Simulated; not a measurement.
The numbers below are computed, except where a source is named.
Species: Fe4+. Configuration: [Ar] 3d4.

Code: a radial shooting solver on a logarithmic mesh with Libxc functionals. Model: scalar-relativistic Kohn-Sham, PBE, spin-polarised, spherical densities, finite nucleus; open shells are filled with parallel spins first; Fermi nuclear charge, rms radius 3.7377 fm.

Energy parts (eV):
total: -34517.760
kinetic: 34935.067
electron-nucleus: -81231.558
Hartree: 13249.562
exchange-correlation: -1470.831

Orbitals (lengths in bohr, moments of r in powers of bohr):
orbital  occ.  eigenvalue (eV)     <r^2>
1s up       1        -7059.059  0.004596
1s down     1        -7059.073  0.004596
2s up       1        -882.0111   0.08426
2s down     1        -879.6238   0.08392
2p up       3        -760.3859   0.06833
2p down     3        -758.5785   0.06797
3s up       1        -154.4698    0.7241
3s down     1        -149.1857    0.7311
3p up       3        -119.9243    0.8001
3p down     3        -114.7420    0.8127
3d up       4         -65.3206     1.025
3d down     0         -60.2952     1.083

The highest occupied level is 3d up at -65.321 eV. The electron density at the nucleus is 1.521e+04 e/bohr^3 (large components only).

Cost: the calculation behind this took 0.19 s of wall time on one thread (processor not recorded).
